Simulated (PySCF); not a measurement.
All values below come from PBE-D3(BJ)/def2-TZVP // PBE0-D4/def2-SVP (PySCF 2.14.0). Gas-phase values, no solvent. One relaxed conformer stands for a flexible species; it need not be the lowest. Excitations are Tamm–Dancoff values on a coarser integration grid. The basis has no diffuse functions, so Rydberg states are missing or too high.

Reference species (SMILES): `c1ccccc2-c1cc(OC)c2` (C–O–C–C torsion 0°) (neutral, multiplicity 1).

- HOMO–LUMO gap = 2.38 eV
- S1–T1 gap (TDA) = 0.44 eV

Changed species: `c1(ccc2-c(ccc2)cc1)OC` (C–O–C–C torsion 0°).

Question: What does the change do to the HOMO–LUMO gap and S1–T1 gap (TDA)?

Answer: the HOMO–LUMO gap decreases by 0.09 eV, to 2.29 eV; the S1–T1 gap (TDA) drops by 0.09 eV, to 0.35 eV.
